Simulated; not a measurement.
`C[SiH2][O][ZnH]` + H₂ → `[ZnH2]` + `C[SiH2]O`  (hydrogenolysis of a Zn–O bond)

Gas-phase electronic energies from the program, PBE0-D4/def2-TZVP geometries. CBS: MP2 limit from def2 TZ/QZ plus the TZ coupled-cluster correction, frozen cores. This one scheme is used for every species. Scalar relativity is left out up to krypton. Each species was taken in one conformer, which may not be the lowest.

`C[SiH2][O][ZnH]`:

Cartesian coordinates in Å:
```
C -1.693 0.327 0.437
Si 0.167 0.306 0.540
O 0.799 -0.437 -0.758
Zn 2.253 -1.005 -1.579
H -2.118 0.828 1.311
H -2.028 0.859 -0.457
H -2.092 -0.689 0.398
H 0.582 -0.389 1.798
H 0.668 1.712 0.636
H 3.462 -1.512 -2.326
```

H₂:

```xyz
2

H     0.178   -0.255    0.205
H    -0.178    0.255   -0.205
```

`[ZnH2]`:

Cartesian coordinates in Å:
```
Zn 0.000 0.000 0.000
H 0.367 0.910 -1.193
H -0.366 -0.910 1.193
```

`C[SiH2]O`:

Cartesian coordinates in Å:
```
C 0.311 0.261 -1.101
Si -0.481 -0.361 0.467
O 0.535 -0.282 1.767
H -0.378 0.148 -1.943
H 1.221 -0.301 -1.328
H 0.573 1.319 -1.024
H -0.831 -1.797 0.341
H -1.721 0.428 0.727
H 0.772 0.585 2.095
```

| species | CCSD(T)/CBS(def2) energy (Eh) |
| --- | --- |
| `C[SiH2][O][ZnH]` | -2184.36423 |
| H₂ | -1.17544 |
| `[ZnH2]` | -1779.54550 |
| `C[SiH2]O` | -405.96945 |

Problem. Work out ΔE.

Solution. ΔE = (-1779.54550) + (-405.96945) − (-2184.36423) − (-1.17544) = 0.02472 Eh = +64.9 kJ/mol.

Largest T1 diagnostic among the species: 0.016.

In def2-TZVPP, CCSD(T) changes the Hartree–Fock value by +14.6 kJ/mol (the triples alone add +3.2 kJ/mol) and MP2 by +22.8 kJ/mol. At CCSD(T), def2-SVP lies +5.8 kJ/mol from the extrapolated value and def2-TZVPP −4.4 kJ/mol.

Wall times of runs on species here (2 to 10 atoms): PBE0-D4/def2-TZVPP single point (4 runs), 0.05 to 4.6 s each on 2 threads; CCSD(T)/def2-SVP single point (2 runs), 0.1 to 4.7 s each on 2 threads; CCSD(T)/def2-TZVPP single point (2 runs), 0.1 to 56 s each on 2 threads; PBE0-D4/def2-TZVP vibrational analysis (4 runs), 0.15 s to 2.3 min each on 2 threads, plus one NVIDIA H100 GPU for one of the runs. The processor was AMD EPYC 7R13 (where recorded). Some hosts and some GPUs were shared with other jobs. The program was a development build.
